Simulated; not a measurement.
Values are calculated unless marked as measured or tabulated.
All-electron atom: Mt I in [Rn] 5f14 6d7 7s2 (a chosen configuration; the ground configuration is not known).

Code: a radial shooting solver on a logarithmic mesh with Libxc functionals. Model: Dirac Kohn-Sham, PBE, spin-unpolarised, spherical densities, point nucleus; open shells fill j = l - 1/2 first.

Energy parts (eV):
total: -1199147.12
kinetic: 1693739.62
electron-nucleus: -3305855.62
Hartree: 431126.37
exchange-correlation: -18157.49

Orbitals (lengths in bohr, moments of r in powers of bohr):
1s1/2: occ. 2; eigenvalue (eV) -178935.5; <r> 0.01026; small-component weight 1.95e-01
2s1/2: occ. 2; eigenvalue (eV) -35874.96; <r> 0.04220; small-component weight 4.76e-02
2p1/2: occ. 2; eigenvalue (eV) -34716.53; <r> 0.03314; small-component weight 4.77e-02
2p3/2: occ. 4; eigenvalue (eV) -25379.09; <r> 0.04605; small-component weight 3.67e-02
3s1/2: occ. 2; eigenvalue (eV) -9524.817; <r> 0.1116; small-component weight 1.66e-02
3p1/2: occ. 2; eigenvalue (eV) -9011.347; <r> 0.1037; small-component weight 1.66e-02
3p3/2: occ. 4; eigenvalue (eV) -6766.640; <r> 0.1268; small-component weight 1.33e-02
3d3/2: occ. 4; eigenvalue (eV) -6036.025; <r> 0.1082; small-component weight 1.32e-02
3d5/2: occ. 6; eigenvalue (eV) -5641.455; <r> 0.1145; small-component weight 1.25e-02
4s1/2: occ. 2; eigenvalue (eV) -2671.232; <r> 0.2399; small-component weight 6.42e-03
4p1/2: occ. 2; eigenvalue (eV) -2431.691; <r> 0.2362; small-component weight 6.30e-03
4p3/2: occ. 4; eigenvalue (eV) -1799.396; <r> 0.2786; small-component weight 5.04e-03
4d3/2: occ. 4; eigenvalue (eV) -1447.178; <r> 0.2704; small-component weight 4.81e-03
4d5/2: occ. 6; eigenvalue (eV) -1342.704; <r> 0.2818; small-component weight 4.55e-03
4f5/2: occ. 6; eigenvalue (eV) -879.6398; <r> 0.2616; small-component weight 4.19e-03
4f7/2: occ. 8; eigenvalue (eV) -849.2713; <r> 0.2669; small-component weight 4.08e-03
5s1/2: occ. 2; eigenvalue (eV) -668.2682; <r> 0.4778; small-component weight 2.38e-03
5p1/2: occ. 2; eigenvalue (eV) -565.0769; <r> 0.4882; small-component weight 2.26e-03
5p3/2: occ. 4; eigenvalue (eV) -388.5284; <r> 0.5732; small-component weight 1.75e-03
5d3/2: occ. 4; eigenvalue (eV) -244.0458; <r> 0.6110; small-component weight 1.51e-03
5d5/2: occ. 6; eigenvalue (eV) -218.8223; <r> 0.6373; small-component weight 1.41e-03
6s1/2: occ. 2; eigenvalue (eV) -111.6179; <r> 0.9990; small-component weight 6.65e-04
6p1/2: occ. 2; eigenvalue (eV) -76.7907; <r> 1.081; small-component weight 5.66e-04
5f5/2: occ. 6; eigenvalue (eV) -51.3417; <r> 0.7684; small-component weight 9.67e-04
5f7/2: occ. 8; eigenvalue (eV) -46.4367; <r> 0.7881; small-component weight 9.26e-04
6p3/2: occ. 4; eigenvalue (eV) -43.2495; <r> 1.331; small-component weight 3.75e-04
7s1/2: occ. 2; eigenvalue (eV) -8.0921; <r> 2.694; small-component weight 8.63e-05
6d3/2: occ. 4; eigenvalue (eV) -6.9958; <r> 1.901; small-component weight 1.83e-04
6d5/2: occ. 3; eigenvalue (eV) -4.8286; <r> 2.093; small-component weight 1.52e-04
7p1/2: occ. 0; eigenvalue (eV) -2.4357; <r> 3.679; small-component weight 4.33e-05

The highest occupied level is 6d5/2 at -4.829 eV. Summed over all electrons, <r^2> = 82.00 bohr^2, which gives a Langevin (diamagnetic) susceptibility term of -64.9 x 10^-6 cm^3/mol.

Time and hardware: the calculation behind this took 0.22 s (wall time) on one thread (processor not recorded).
